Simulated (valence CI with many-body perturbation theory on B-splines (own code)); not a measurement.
Values are calculated unless marked as measured or tabulated.
## Hyperfine factors and g values of At52+

Level of theory: relativistic CI+MBPT: five valence electrons over a frozen Dirac-Fock core [Ar] 3d10, radial functions for each j: 9 s, 9 p, 8 d, 6 f, 3 g, 1 h, with the one-electron correlation potential Σ1, the two-electron term Σ2, the three-electron term Σ3, Breit, model QED; selected CI, second order for the rest (own B-spline code, finite nucleus).

The last digits are not significant, and no measured levels were compared; by estimate large intervals hold to a few tenths of a per cent, small ones and those within an open d or f shell to about a per cent. Among the levels kept, up to 340 cm⁻¹ of a level comes from second order outside the variational space, and about a tenth of that is noise between levels of different J, which matters for small intervals.

A/g_I is the dipole constant over the nuclear g factor μ/I (μ in nuclear magnetons, uniformly magnetised nucleus), B/Q the quadrupole constant per barn. Both hold the static response of the core; the bare values leave it out. Large factors of s and p1/2 electrons are usually good to 5 to 10 %; those of open d and f shells near neutrality can be off by tens of per cent, and small factors of p3/2, d and f electrons come from cancelling terms and can be off by a factor of two or in sign, in half-filled shells by more. B is blank for J = 1/2, where it vanishes, and for nearly pure S terms. Energies count from the lowest level.

Levels are named by their leading jj configuration (3d3/2^4 stands for four electrons in 3d with j = 3/2), which in mixed levels can hold well under half, so a name can repeat and another be missing. Letters in brackets count levels of one name in rising energy.

```tsv
Level	E (eV)	g	A/g_I (MHz)	A/g_I bare	B/Q (MHz/b)	B/Q bare
(4s^2 4p1/2^2 4p3/2) J=3/2	0.00	1.346	98500	94800	200000	195000
(4s^2 4p1/2 4p3/2^2) J=3/2	193.49	1.458	-102000	-100000	15400	15000
(4s^2 4p1/2^2 4d3/2) J=3/2	193.94	0.784	50100	50400	34700	34500
(4s^2 4p1/2 4p3/2^2) J=5/2	200.07	1.193	303000	294000	-603	-566
(4s^2 4p1/2 4p3/2^2) J=1/2	208.50	0.656	1120000	1080000		
(4s^2 4p1/2^2 4d5/2) J=5/2	244.41	1.203	27100	27400	24800	24600
(4s 4p1/2^2 4p3/2^2) J=5/2	321.86	1.466	712000	692000	45100	43900
(4s 4p1/2^2 4p3/2^2) J=1/2	340.24	2.062	3150000	3060000		
(4s 4p1/2^2 4p3/2^2) J=3/2	342.22	1.176	-493000	-479000	-31100	-30300
(4s^2 4p1/2 4p3/2 4d3/2) J=5/2 [a]	386.27	0.960	227000	221000	-22900	-22000
(4s^2 4p1/2 4p3/2 4d3/2) J=3/2 [a]	387.13	0.902	208000	203000	-123000	-119000
(4s^2 4p1/2 4p3/2 4d3/2) J=1/2 [a]	387.25	0.191	460000	451000		
(4s^2 4p1/2 4p3/2 4d3/2) J=7/2	393.08	1.028	223000	217000	221000	215000
(4s^2 4p3/2^3) J=3/2	403.20	1.311	102000	98600	-216000	-210000
(4s^2 4p1/2 4p3/2 4d3/2) J=5/2 [b]	411.01	1.168	-6440	-5990	207000	202000
(4s^2 4p1/2 4p3/2 4d3/2) J=3/2 [b]	413.18	1.196	37100	35900	17400	16500
(4s^2 4p1/2 4p3/2 4d3/2) J=1/2 [b]	414.29	1.701	486000	469000		
(4s^2 4p1/2 4p3/2 4d5/2) J=7/2 [a]	428.25	1.308	-68200	-66000	224000	218000
(4s^2 4p1/2 4p3/2 4d5/2) J=3/2 [a]	435.60	1.354	-165000	-160000	-80700	-78400
(4s^2 4p1/2 4p3/2 4d5/2) J=9/2	435.75	1.186	168000	163000	221000	216000
(4s^2 4p1/2 4p3/2 4d5/2) J=5/2 [a]	438.15	1.124	241000	235000	-150000	-146000
(4s^2 4p1/2 4p3/2 4d5/2) J=5/2 [b]	451.54	1.274	-77800	-75300	14200	14100
(4s^2 4p1/2 4p3/2 4d5/2) J=7/2 [b]	452.46	1.126	196000	191000	-1340	-859
(4s^2 4p1/2 4p3/2 4d5/2) J=3/2 [b]	455.62	0.933	336000	328000	22900	22400
(4s^2 4p1/2 4p3/2 4d5/2) J=1/2	457.44	1.215	-377000	-363000		
(4s^2 4p1/2^2 4f5/2) J=5/2	458.61	0.848	388	1630	3650	2620
(4s^2 4p1/2^2 4f7/2) J=7/2	473.66	1.140	14600	15200	-1810	-3270
(4s 4p1/2^2 4p3/2 4d3/2) J=5/2 [a]	512.55	1.266	545000	530000	60700	58900
(4s 4p1/2^2 4p3/2 4d3/2) J=3/2 [a]	513.35	1.284	327000	317000	-1570	-1890
(4s 4p1/2^2 4p3/2 4d3/2) J=1/2 [a]	513.60	2.393	1740000	1690000		
(4s 4p1/2^2 4p3/2 4d3/2) J=7/2	519.11	1.258	512000	498000	204000	199000
(4s 4p1/2 4p3/2^3) J=3/2 [a]	522.27	1.541	597000	579000	-177000	-173000
(4s 4p1/2^2 4p3/2 4d3/2) J=3/2 [b]	529.85	1.000	217000	211000	-113000	-110000
(4s 4p1/2 4p3/2^3) J=5/2	532.70	1.302	900000	874000	-242000	-235000
(4s 4p1/2^2 4p3/2 4d3/2) J=1/2 [b]	538.09	0.547	487000	475000		
(4s 4p1/2^2 4p3/2 4d3/2) J=5/2 [b]	538.52	0.918	-204000	-197000	139000	136000
(4s 4p1/2 4p3/2^3) J=1/2	545.61	1.360	-1170000	-1140000		
(4s 4p1/2 4p3/2^3) J=3/2 [b]	546.91	1.084	158000	153000	-32700	-31700
(4s 4p1/2^2 4p3/2 4d5/2) J=9/2	553.42	1.349	405000	395000	222000	216000
(4s 4p1/2^2 4p3/2 4d5/2) J=5/2 [a]	564.66	1.380	628000	611000	-114000	-111000
```

The run behind this took 4 min (wall time) on one thread of Arm Neoverse V1. The host was shared, so the time is rough.
